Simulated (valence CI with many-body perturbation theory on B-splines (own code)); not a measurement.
E1 transitions of Hs XCIV

Method: relativistic CI+MBPT: five valence electrons over a frozen Dirac-Fock core [Ne], radial functions for each j: 11 s, 11 p, 10 d, 8 f, 5 g, 2 h, with the one-electron correlation potential Σ1 (screened to all orders), the two-electron term Σ2, the three-electron term Σ3, Breit, model QED; selected single and double excitations, second order for the rest, scaled by the run's own slope (own B-spline code, finite nucleus).

No measured spectrum was set against this ion. As an estimate, large intervals hold to a few tenths of a per cent, small ones and those within an open d or f shell to about a per cent. Among the levels kept, up to 3800 cm⁻¹ of a level comes from second order outside the variational space, and about a tenth of that is noise between levels of different J, which matters for small intervals.

Lines 101 to 150 of 573 in falling wavelength, among levels below 50676 × 10³ cm⁻¹, chosen from the strongest by gf and those to the six lowest levels. Wavelengths and rates use the calculated energies. Electric multipoles are in the length gauge, E1 and E2 with the static RPA response of the core. Weak lines are less certain than strong ones. Lines between different terms over intervals too small for the method are left out, as are lines whose strength nearly cancels. The highest levels of a list are the least certain.

Levels are named by their leading jj configuration (3d3/2^4 stands for four electrons in 3d with j = 3/2), which in mixed levels can hold well under half, so a name can repeat and another be missing. Letters in brackets count levels of one name in rising energy.

| λ vac (nm) | Upper | Lower | A (s⁻¹) | S (a.u.) with core polarisation | S without |
| --- | --- | --- | --- | --- | --- |
| 1.443 | (3s^2 3p1/2 3p3/2 3d5/2) J=5/2 [a] | (3s^2 3p1/2 3p3/2^2) J=3/2 | 5.58e+11 | 4.97e-03 | 5.01e-03 |
| 1.442 | (3s 3p1/2^2 3p3/2 3d5/2) J=5/2 | (3s 3p1/2^2 3p3/2^2) J=5/2 | 1.70e+12 | 1.51e-02 | 1.52e-02 |
| 1.442 | (3s^2 3p3/2 3d3/2 3d5/2) J=7/2 [b] | (3s^2 3p3/2^2 3d3/2) J=7/2 | 1.78e+12 | 2.10e-02 | 2.12e-02 |
| 1.440 | (3s 3p1/2 3p3/2^2 3d5/2) J=5/2 [a] | (3s 3p1/2 3p3/2^3) J=3/2 [a] | 4.55e+11 | 4.03e-03 | 4.06e-03 |
| 1.439 | (3s^2 3p1/2^2 3d5/2) J=5/2 | (3s^2 3p1/2^2 3p3/2) J=3/2 | 2.51e+12 | 2.22e-02 | 2.24e-02 |
| 1.439 | (3s 3p1/2^2 3d3/2 3d5/2) J=1/2 | (3s 3p1/2^2 3p3/2 3d3/2) J=1/2 [b] | 1.61e+12 | 4.72e-03 | 4.76e-03 |
| 1.438 | (3s^2 3p1/2 3d3/2 3d5/2) J=5/2 [a] | (3s^2 3p1/2 3p3/2 3d3/2) J=5/2 [a] | 7.02e+11 | 6.19e-03 | 6.24e-03 |
| 1.438 | (3s^2 3p1/2 3d3/2 3d5/2) J=3/2 [b] | (3s^2 3p1/2 3p3/2 3d3/2) J=3/2 [c] | 6.13e+11 | 3.60e-03 | 3.63e-03 |
| 1.438 | (3s^2 3p1/2 3p3/2 3d5/2) J=3/2 [b] | (3s^2 3p1/2 3p3/2^2) J=1/2 | 2.45e+12 | 1.44e-02 | 1.45e-02 |
| 1.435 | (3s^2 3p1/2 3d3/2 3d5/2) J=7/2 [a] | (3s^2 3p1/2 3p3/2 3d3/2) J=5/2 [a] | 2.05e+12 | 2.40e-02 | 2.42e-02 |
| 1.434 | (3s 3p1/2^2 3p3/2 3d5/2) J=3/2 [b] | (3s^2 3p1/2 3p3/2 3d3/2) J=1/2 [b] | 1.22e+12 | 7.12e-03 | 7.17e-03 |
| 1.434 | (3s^2 3p1/2 3d3/2 3d5/2) J=5/2 [b] | (3s^2 3p1/2 3p3/2 3d3/2) J=3/2 [b] | 2.16e+12 | 1.89e-02 | 1.90e-02 |
| 1.433 | (3s 3p1/2 3p3/2^2 3d5/2) J=1/2 [c] | (3s 3p1/2 3p3/2^3) J=1/2 | 1.67e+12 | 4.84e-03 | 4.88e-03 |
| 1.432 | (3s^2 3p1/2 3p3/2 3d5/2) J=1/2 | (3s^2 3p1/2 3p3/2^2) J=1/2 | 2.97e+12 | 8.61e-03 | 8.68e-03 |
| 1.432 | (3s^2 3p1/2 3d3/2 3d5/2) J=9/2 | (3s^2 3p1/2 3p3/2 3d3/2) J=7/2 | 2.56e+12 | 3.71e-02 | 3.74e-02 |
| 1.431 | (3s 3p1/2^2 3d3/2 3d5/2) J=7/2 [b] | (3s^2 3p1/2 3d3/2^2) J=5/2 | 8.65e+11 | 1.00e-02 | 1.01e-02 |
| 1.431 | (3s^2 3p1/2 3d3/2 3d5/2) J=3/2 [a] | (3s^2 3p1/2 3p3/2 3d3/2) J=3/2 [b] | 1.27e+12 | 7.37e-03 | 7.43e-03 |
| 1.431 | (3s^2 3p1/2 3p3/2 3d5/2) J=5/2 [b] | (3s^2 3p1/2 3p3/2^2) J=5/2 | 8.21e+11 | 7.12e-03 | 7.18e-03 |
| 1.430 | (3s 3p1/2^2 3d3/2 3d5/2) J=7/2 [a] | (3s 3p1/2^2 3p3/2 3d3/2) J=5/2 [a] | 2.01e+12 | 2.32e-02 | 2.33e-02 |
| 1.428 | (3s 3p1/2^2 3d5/2^2) J=5/2 | (3s 3p1/2^2 3p3/2 3d5/2) J=3/2 [a] | 5.34e+11 | 4.61e-03 | 4.64e-03 |
| 1.428 | (3s^2 3p3/2 3d3/2 3d5/2) J=3/2 [c] | (3s^2 3p3/2^2 3d3/2) J=3/2 [b] | 1.11e+12 | 6.38e-03 | 6.43e-03 |
| 1.427 | (3s 3p1/2^2 3d5/2^2) J=7/2 | (3s 3p1/2^2 3p3/2 3d5/2) J=7/2 [b] | 1.08e+12 | 1.24e-02 | 1.25e-02 |
| 1.427 | (3s^2 3p3/2 3d3/2 3d5/2) J=1/2 [b] | (3s^2 3p3/2^2 3d3/2) J=3/2 [b] | 2.27e+12 | 6.51e-03 | 6.56e-03 |
| 1.426 | (3s 3p1/2^2 3d3/2 3d5/2) J=5/2 [a] | (3s 3p1/2^2 3p3/2 3d3/2) J=3/2 [a] | 2.02e+12 | 1.73e-02 | 1.75e-02 |
| 1.425 | (3s 3p1/2^2 3p3/2 3d5/2) J=1/2 | (3s^2 3p1/2 3p3/2 3d3/2) J=1/2 [a] | 2.17e+12 | 6.21e-03 | 6.26e-03 |
| 1.424 | (3s^2 3p1/2 3d3/2 3d5/2) J=3/2 [b] | (3s^2 3p1/2 3p3/2 3d3/2) J=1/2 [c] | 1.90e+12 | 1.08e-02 | 1.09e-02 |
| 1.423 | (3s 3p1/2^2 3p3/2 3d5/2) J=7/2 [a] | (3s 3p1/2^2 3p3/2^2) J=5/2 | 2.67e+12 | 3.04e-02 | 3.07e-02 |
| 1.423 | (3s 3p1/2 3p3/2^2 3d5/2) J=3/2 [d] | (3s 3p1/2 3p3/2^3) J=3/2 [b] | 2.94e+12 | 1.67e-02 | 1.69e-02 |
| 1.422 | (3s 3p1/2 3p3/2^2 3d5/2) J=3/2 [a] | (3s 3p1/2 3p3/2^3) J=3/2 [a] | 2.35e+12 | 1.34e-02 | 1.35e-02 |
| 1.422 | (3s^2 3p3/2 3d3/2 3d5/2) J=3/2 [b] | (3s^2 3p3/2^2 3d3/2) J=1/2 | 6.48e+11 | 3.68e-03 | 3.71e-03 |
| 1.421 | (3s^2 3p1/2 3d3/2 3d5/2) J=5/2 [a] | (3s^2 3p1/2 3p3/2 3d3/2) J=3/2 [a] | 2.38e+12 | 2.02e-02 | 2.04e-02 |
| 1.420 | (3s 3p1/2^2 3p3/2 3d5/2) J=3/2 [b] | (3s^2 3p1/2 3p3/2 3d3/2) J=1/2 [a] | 9.51e+11 | 5.38e-03 | 5.42e-03 |
| 1.420 | (3s 3p1/2 3p3/2^2 3d5/2) J=5/2 [d] | (3s 3p1/2 3p3/2^3) J=5/2 | 2.58e+12 | 2.19e-02 | 2.21e-02 |
| 1.420 | (3s 3p1/2^2 3d3/2 3d5/2) J=3/2 [b] | (3s 3p1/2^2 3p3/2 3d3/2) J=3/2 [b] | 1.25e+12 | 7.06e-03 | 7.11e-03 |
| 1.420 | (3s 3p1/2 3p3/2^2 3d5/2) J=5/2 [b] | (3s 3p1/2 3p3/2^3) J=3/2 [a] | 2.40e+12 | 2.03e-02 | 2.05e-02 |
| 1.420 | (3s^2 3p3/2 3d3/2 3d5/2) J=5/2 [d] | (3s^2 3p3/2^2 3d3/2) J=3/2 [b] | 2.27e+12 | 1.92e-02 | 1.94e-02 |
| 1.419 | (3s^2 3p1/2 3p3/2 3d5/2) J=7/2 [b] | (3s^2 3p1/2 3p3/2^2) J=5/2 | 4.23e+12 | 4.78e-02 | 4.81e-02 |
| 1.417 | (3s 3p1/2^2 3d3/2 3d5/2) J=9/2 | (3s 3p1/2^2 3p3/2 3d3/2) J=7/2 | 2.50e+12 | 3.51e-02 | 3.54e-02 |
| 1.417 | (3s^2 3p3/2^2 3d5/2) J=3/2 | (3s^2 3p3/2^3) J=3/2 | 4.07e+12 | 2.29e-02 | 2.30e-02 |
| 1.416 | (3s^2 3p1/2 3d3/2 3d5/2) J=1/2 | (3s^2 3p1/2 3p3/2 3d3/2) J=1/2 [b] | 2.00e+12 | 5.61e-03 | 5.65e-03 |
| 1.415 | (3s 3p1/2^2 3d5/2^2) J=5/2 | (3s 3p1/2^2 3p3/2 3d5/2) J=7/2 [a] | 4.89e+11 | 4.11e-03 | 4.14e-03 |
| 1.415 | (3s 3p1/2^2 3d3/2 3d5/2) J=3/2 [a] | (3s 3p1/2^2 3p3/2 3d3/2) J=1/2 [a] | 1.82e+12 | 1.02e-02 | 1.03e-02 |
| 1.413 | (3s^2 3p3/2 3d3/2 3d5/2) J=5/2 [c] | (3s^2 3p3/2^2 3d3/2) J=3/2 [a] | 3.23e+12 | 2.70e-02 | 2.72e-02 |
| 1.413 | (3s^2 3p1/2 3d5/2^2) J=1/2 | (3s^2 3p1/2 3p3/2 3d5/2) J=1/2 | 1.79e+12 | 4.99e-03 | 5.03e-03 |
| 1.413 | (3s 3p1/2 3p3/2^2 3d5/2) J=7/2 [d] | (3s 3p1/2 3p3/2^3) J=5/2 | 1.11e+12 | 1.24e-02 | 1.25e-02 |
| 1.413 | (3s^2 3p1/2 3d3/2 3d5/2) J=5/2 [b] | (3s^2 3p1/2 3p3/2 3d3/2) J=5/2 [a] | 4.90e+11 | 4.10e-03 | 4.13e-03 |
| 1.412 | (3s 3p1/2 3p3/2^2 3d5/2) J=3/2 [d] | (3s 3p1/2 3p3/2^3) J=1/2 | 8.98e+11 | 5.00e-03 | 5.04e-03 |
| 1.410 | (3s 3p1/2 3p3/2^2 3d5/2) J=5/2 [f] | (3s 3p1/2 3p3/2^3) J=3/2 [b] | 4.02e+12 | 3.34e-02 | 3.36e-02 |
| 1.409 | (3s^2 3p1/2 3d5/2^2) J=9/2 | (3s^2 3p1/2 3p3/2 3d5/2) J=9/2 | 1.35e+12 | 1.86e-02 | 1.87e-02 |
| 1.408 | (3s 3p1/2 3p3/2^2 3d5/2) J=7/2 [e] | (3s 3p1/2 3p3/2^3) J=5/2 | 3.38e+12 | 3.73e-02 | 3.76e-02 |

Time and hardware: the calculation behind this took 2.5 min of wall time on one thread of Arm Neoverse V1. The host was shared with other jobs.
